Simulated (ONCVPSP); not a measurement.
Debugging a pseudopotential input (uranium (U), ONCVPSP 4.0.1)

Command:

```bash
oncvpsp.x < U.dat > U.out
```

Input:

```
# ATOM AND REFERENCE CONFIGURATION
# atsym  z   nc   nv     iexc    psfile
  U 92.00   14    4        2      upf
#
#   n    l    f
    1    0    2.00
    2    0    2.00
    2    1    6.00
    3    0    2.00
    3    1    6.00
    3    2   10.00
    4    0    2.00
    4    1    6.00
    4    2   10.00
    4    3   14.00
    5    0    2.00
    5    1    6.00
    5    2   10.00
    6    0    2.00
    5    3    3.00
    6    1    6.00
    6    2    1.00
    7    0    2.00
#
# PSEUDOPOTENTIAL AND OPTIMIZATION
# lmax
    3
#
#   l,   rc,      ep,       ncon, nbas, qcut
    0    3.00    0.00    4    8    1.90
    1    2.75    0.00    4    8    4.50
    2    4.00    0.00    3    8    4.30
    3    1.35    0.00    4    8    7.60
#
# LOCAL POTENTIAL
# lloc, lpopt,  rc(5),   dvloc0
    4    5    0.85    3.00
#
# VANDERBILT-KLEINMAN-BYLANDER PROJECTORs
# l, nproj, debl
    0    2    3.60
    1    2    3.70
    2    2    1.30
    3    2    3.80
#
# MODEL CORE CHARGE
# icmod, fcfact, rcfact
    3    2.50    1.05
#
# LOG DERIVATIVE ANALYSIS
# epsh1, epsh2, depsh
   -2.00    5.00    0.02
#
# OUTPUT GRID
# rlmax, drl
    6.00    0.01
#
# TEST CONFIGURATIONS
# ncnf
    4
# nvcnf
#   n    l    f
    4
    5    3    3.00
    6    1    6.00
    6    2    1.00
    7    0    1.00
#
    4
    5    3    3.00
    6    1    6.00
    6    2    1.00
    7    0    0.00
#
    4
    5    3    3.00
    6    1    6.00
    6    2    0.00
    7    0    0.00
#
    4
    5    3    3.00
    6    1    5.00
    6    2    1.00
    7    0    2.00
#
```

This is an input that runs to its end, with one change: iexc set to 2. The unchanged file is no sound one. Note: ghosts flagged at negative energy: s at -542.8 eV, s at -102.2 eV, p at -199.4 eV, d at -51.6 eV; GHOST(+) flagged for s at 97.5 eV. A true bound ghost makes a file unfit for plane-wave use.

Question: How does the run end?

Answer: The program stops during the generation: "ERROR pspot: first pseudo wave function has node, program will stop".

```
     asymptotic potential =   3.9350
     half-point radius =  4.8907

Calculating optimized projector #   1

 for l=   0

    Fraction of norm inside rc  0.227169
    Optimizing pswf for qcut=   1.90 a_B^-1,  ecut=   1.81 Ha
    Residual kinetic energy error=  8.09D-04 Ha
 ERROR pspot:  first pseudo wave function has node,          program will stop
 ERROR pspot: try changing psp parameters for this l
```

Timing: of two timed runs behind this (1 unconverged or failed), the shorter lasted 1.2 s of wall time and the longer 15 s, on one thread (processor not recorded).
